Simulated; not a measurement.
All-electron atom: Am+ in [Rn] 5f(up 3.5, down 3.5) 7s(up 1, down 0) (fractional occupations, a model configuration).

Calculated with a radial shooting solver on a logarithmic mesh with Libxc functionals: scalar-relativistic Kohn-Sham, PBE, spin-polarised, spherical densities, finite nucleus; Fermi nuclear charge, rms radius 5.9048 fm.

Energy parts (eV):
total: -826297.20
kinetic: 983854.79
electron-nucleus: -2102277.23
Hartree: 305732.12
exchange-correlation: -13606.87

Orbitals (lengths in bohr, moments of r in powers of bohr; r(max) is where P^2 peaks; r(90%) holds 90 % of the orbital's charge):
orbital,occ.,eigenvalue (eV),r(90%),r(max),<1/r>,<r^4>
1s up,1,-125406.0,0.0242,0.007663,130.0,1.650e-07
1s down,1,-125406.0,0.0242,0.007663,130.0,1.650e-07
2s up,1,-23746.44,0.0854,0.04596,30.67,0.00002222
2s down,1,-23746.43,0.0854,0.04596,30.67,0.00002222
2p up,3,-19515.73,0.0840,0.03962,25.17,0.00002089
2p down,3,-19515.73,0.0840,0.03962,25.17,0.00002089
3s up,1,-6061.856,0.207,0.1303,11.27,0.0007820
3s down,1,-6061.856,0.207,0.1303,11.27,0.0007820
3p up,3,-4895.862,0.218,0.1339,9.738,0.0009550
3p down,3,-4895.862,0.218,0.1339,9.738,0.0009550
3d up,5,-3930.317,0.206,0.1096,9.000,0.0007405
3d down,5,-3930.316,0.206,0.1096,9.000,0.0007405
4s up,1,-1577.190,0.435,0.2897,4.931,0.01553
4s down,1,-1577.186,0.435,0.2897,4.932,0.01553
4p up,3,-1196.586,0.474,0.3111,4.305,0.02189
4p down,3,-1196.581,0.474,0.3111,4.305,0.02189
4d up,5,-829.6088,0.503,0.3138,3.888,0.02723
4d down,5,-829.6031,0.503,0.3138,3.888,0.02723
4f up,7,-446.9791,0.515,0.2709,3.548,0.02975
4f down,7,-446.9749,0.515,0.2709,3.548,0.02975
5s down,1,-358.6100,0.883,0.5968,2.249,0.2687
5s up,1,-358.6099,0.883,0.5968,2.249,0.2687
5p down,3,-239.0267,1.00,0.6645,1.931,0.4471
5p up,3,-239.0256,1.00,0.6645,1.931,0.4472
5d up,5,-117.4261,1.20,0.7467,1.610,0.8998
5d down,5,-117.4217,1.20,0.7467,1.610,0.8995
6s up,1,-57.0122,1.98,1.266,0.9514,6.707
6s down,1,-56.9657,1.97,1.266,0.9522,6.658
6p up,3,-29.2576,2.53,1.529,0.7396,17.96
6p down,3,-29.1089,2.51,1.527,0.7430,17.49
7s up,1,-9.3319,5.36,3.257,0.3360,353.8
5f up,3.5,-8.8392,2.23,0.9568,1.011,13.93
5f down,3.5,-8.7549,2.19,0.9561,1.017,12.55
7s down,0,-8.5972,5.29,3.243,0.3396,338.5

The highest occupied level is 5f down at -8.755 eV. Spin moment in Bohr magnetons: 1. The density falls to 0.001 e/bohr^3 at r = 4.53 bohr. The spin density at the nucleus is 211.6 e/bohr^3 (1s 0.7, 2s 0.2, 3s 0.2, 4s -0.1, 5s 0.4, 6s -3.1, 7s 213.4). Summed over all electrons, <r^2> = 72.70 bohr^2, which gives a Langevin (diamagnetic) susceptibility term of -57.6 x 10^-6 cm^3/mol.

Cost: the run behind this took 0.31 s of wall time on one thread (processor not recorded).
